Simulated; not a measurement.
Q: Charge is removed step by step from the 7s level of Sg+, starting from [Rn] 5f14 6d3 7s2. Code: a radial shooting solver on a logarithmic mesh with Libxc functionals. Model: scalar-relativistic Kohn-Sham, SCAN, spin-unpolarised, spherical densities, finite nucleus; meta-GGA in the generalised Kohn-Sham scheme; Fermi nuclear charge, rms radius 5.97 fm (estimated from 0.836 A^(1/3) + 0.57 fm). At the starting occupation the eigenvalue is -14.659 eV. Estimate the energy to remove one whole electron from this level, the eigenvalue at the end, and how far E(n) bends from a straight line.

A: Delta-SCF 18.321 eV; final eigenvalue -21.955 eV; the deviation from the straight line is -0.902 eV at 0.5 electron removed, the largest on the grid computed. Slater's transition state (half an electron removed) gives 18.337 eV. Integrating minus the eigenvalue over the occupation (Janak's theorem) gives 18.329 eV. In this scalar-relativistic scheme the density is built from large components alone, so the theorem holds only approximately. The mean slope of the eigenvalue, de/dn, is 7.30 eV per electron. Ionisation energy of Sg+ in the NIST Atomic Spectra Database: 17.1 eV (semi-empirical).

Beside tabulated values, note that spin-unpolarised runs miss the spin-polarisation part of the exchange energy of open shells, and scalar-relativistic runs lack spin-orbit coupling.

Run times: 11 timed runs behind this needed 0.22 to 0.26 s of wall time each (median 0.23 s), on one thread (processor not recorded).
